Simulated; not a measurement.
Ideal-gas functions of CH4BClFN, SMILES `NB(Cl)CF` at 400 K and 1 bar, from a frequency run at PBE0-D4/def2-TZVP.

Molar mass 95.31 g/mol, point group C1 (symmetry number 1), electronic degeneracy 1, moments of inertia 106.317, 162.784, 263.22 u Å². Harmonic wavenumbers (cm⁻¹, unscaled): 45, 167, 316, 371, 498, 535, 589, 608, 842, 868, 1090, 1187, 1263, 1316, 1426, 1462, 1634, 3017, 3060, 3620, 3720.

Use S(trans) = R[1.5 ln M + 2.5 ln T − 1.1517]; rotational temperatures θ = 24.2544 K / I; S(rot) = R[ln(√π/σ · √(T³/θAθBθC)) + 1.5]; for each mode x = 1.438777 ν̃/T, S = R[x/(eˣ − 1) − ln(1 − e⁻ˣ)] and H = RT x/(eˣ − 1); 1 cm⁻¹ = 0.0119627 kJ/mol; R = 8.31446 J/(mol·K).

Task: By hand: the entropy, in J/(mol·K).

Result: Translation 171.8. Rotation: θ = 0.2281, 0.149, 0.0921 K, giving 115.9. Vibration, mode by mode: 23.46, 12.68, 7.68, 6.51, 4.50, 4.05, 3.47, 3.29, 1.69, 1.57, 0.83, 0.62, 0.50, 0.42, 0.30, 0.27, 0.16, 0.00, 0.00, 0.00, 0.00, in all 72.0. Electronic 0.0. Sum 359.7 J/(mol·K).

Task: By hand: H − E and G − E in kJ/mol, counted from the electronic energy.

Result: Zero-point energy ½ × 27634 × 0.0119627 = 165.3; thermal vibration 15.0; translation, rotation and pV give 4 RT = 13.3. H − E = 193.6 kJ/mol, and G − E = 193.6 − 400 × 359.7/1000 = 49.7 kJ/mol.

Vibration gives 20 % of the entropy, 23.5 J/(mol·K) of it from the mode under 150 cm⁻¹: soft modes count most, and the harmonic formula is weakest for them. The sum counts one conformer and one mirror image; others add a mixing term.

Wall-clock times of runs on this molecule (9 atoms): PBE0-D4/def2-TZVP relaxation, 66 s; PBE0-D4/def2-TZVP vibrational analysis, 2.9 min. They ran on 2 threads of Arm Neoverse V1. The hosts were shared, so the times are rough. The program was a development build.
